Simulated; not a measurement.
All-electron atom: Hf14+ in [Kr] 4d9 4f11 5s2 (not the ground configuration).

Method: scalar-relativistic Kohn-Sham, BLYP, spin-polarised, spherical densities, finite nucleus; open shells are filled with parallel spins first (spin-orbit coupling, left out, can overturn this in heavy ions); Fermi nuclear charge, rms radius 5.347 fm; computed with a radial shooting solver on a logarithmic mesh with Libxc functionals.

Energy parts (Ry):
total: -30008.2796
kinetic: 32884.0972
electron-nucleus: -72709.3109
Hartree: 10411.0628
exchange-correlation: -594.1287

Orbitals (lengths in bohr, moments of r in powers of bohr; <r^-3> diverges for s and p1/2):
orbital  occ.  eigenvalue (Ry)       <r^4>  <r^-3>
1s up       1        -4820.640   6.622e-07       -
1s down     1        -4820.639   6.622e-07       -
2s up       1        -843.5733   0.0001006       -
2s down     1        -843.5163   0.0001006       -
2p up       3        -743.7352  0.00007808   17790
2p down     3        -743.6895  0.00007807   17790
3s up       1        -209.7313    0.003726       -
3s down     1        -209.5626    0.003718       -
3p up       3        -179.8909    0.003977    3927
3p down     3        -179.7191    0.003967    3932
3d up       5        -144.5470    0.003081   510.9
3d down     5        -144.3937    0.003070   511.5
4s up       1        -59.84959     0.08453       -
4s down     1        -59.46724     0.08482       -
4p up       3        -49.92554      0.1093   931.5
4p down     3        -49.55478      0.1099   928.5
4d up       5        -37.08119      0.1496   105.6
4d down     4        -36.72135      0.1512   105.1
4f up       7        -22.66621      0.2556   19.80
4f down     4        -22.32349      0.2643   19.67
5s up       1        -23.48569       1.521       -
5s down     1        -23.32859       1.547       -

The highest occupied level is 4f down at -303.73 eV. Summed over all electrons, <r^2> = 11.99 bohr^2, which gives a Langevin (diamagnetic) susceptibility term of -9.5 x 10^-6 cm^3/mol. Spin moment in Bohr magnetons: 4. The density falls to 0.001 e/bohr^3 at r = 1.97 bohr.

Cost: the run behind this took 0.37 s (wall time) on one thread (processor not recorded).
